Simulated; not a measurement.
Two isomers of C3H9FSi: A = `C[Si](C)(C)F`, B = `CC[SiH](C)F`.

Program: an electronic-structure code. Geometries: PBE0-D4/def2-TZVP. ΔE: electronic, gas phase. CCSD(T)/CBS is the MP2 limit (def2-TZVPP, def2-QZVPP) plus CCSD(T) − MP2 in def2-TZVPP, frozen cores. Functionals use def2-TZVPP. B3LYP here is the variant with VWN-RPA as its local correlation; programs differ in this. Each species was taken in one conformer, which may not be the lowest.

A:

```xyz
14

C    -1.1449   -0.5728    1.2378
Si    0.3152   -0.2702    0.1251
C    -0.0812   -0.6684   -1.6484
C     0.9683    1.4623    0.3084
F     1.4879   -1.2754    0.5907
H    -1.4919   -1.6060    1.1583
H    -1.9788    0.0828    0.9714
H    -0.8887   -0.3821    2.2828
H    -0.4185   -1.7027   -1.7530
H     0.7953   -0.5329   -2.2869
H    -0.8748   -0.0169   -2.0250
H     0.2157    2.1954    0.0046
H     1.8552    1.6154   -0.3115
H     1.2411    1.6716    1.3457
```

B:

Z-matrix (Å, degrees):
```
C
C 1 1.527
H 1 1.093 2 111.3
H 1 1.093 2 111.6 3 120.1
H 1 1.093 2 111.6 3 -119.9
Si 2 1.864 1 114.4 3 58.5
H 2 1.096 1 110.4 3 -63.1
H 2 1.097 1 110.6 3 -179.6
F 6 1.610 2 108.0 1 -61.1
C 6 1.858 2 113.1 1 58.2
H 6 1.489 2 110.3 1 -177.3
H 10 1.093 6 111.3 2 -58.6
H 10 1.094 6 110.5 2 61.5
H 10 1.092 6 110.8 2 -178.9
```

**Question.** Which isomer does CCSD(T)/CBS put lower? Give the gap. (Best estimate.)

**Answer.** The program gave: A, by 14.8 kcal/mol.

**Question.** Give E(B) − E(A) in kcal/mol with PBE-D4, CCSD(T)/def2-TZVPP, CCSD/def2-TZVPP, B3LYP, B3LYP-D4, MP2/def2-TZVPP, r2SCAN-D4. (Estimate.)

**Answer.** The program gave: PBE-D4 15.0, CCSD(T)/def2-TZVPP 14.6, CCSD/def2-TZVPP 14.5, B3LYP 14.7, B3LYP-D4 14.8, MP2/def2-TZVPP 15.0, r2SCAN-D4 16.0. None reverses the order clearly.

**Question.** Does the order hold for the free energy at 298.15 K (harmonic terms from PBE0-D4)? (An estimate is asked.)

**Answer.** The calculation gave: Yes: G(B) − G(A) = +14.5 kcal/mol, for one conformer each.

Largest T1 diagnostic: 0.010.

Leaving LDA and LC-ωPBE aside and taking each functional with its dispersion term where it has one, the values, not all of them listed here, spread over 1.5 kcal/mol, from ωB97X-V to r2SCAN-D4. At CCSD(T), def2-SVP lies −3.3 kcal/mol from the extrapolated value and def2-TZVPP −0.2 kcal/mol.

Wall-clock times of runs on species here (14 atoms): LC-wPBE/def2-TZVPP single point, 1.2 s; PBE0-D4/def2-TZVPP single point (2 runs), 1.3 to 3.5 s each; B3LYP-D4/def2-TZVPP single point (2 runs), 2.1 to 6 s each; wB97X-V/def2-TZVPP single point (2 runs), 3 to 7.5 s each; MP2/def2-QZVPP single point (2 runs), 10 to 30 s each; CCSD(T)/def2-TZVPP single point (2 runs), 75 s to 4.2 min each. They ran on 4 threads of AMD EPYC 7B13 or AMD EPYC 9R45. The hosts were shared with other jobs. The program was a development build.
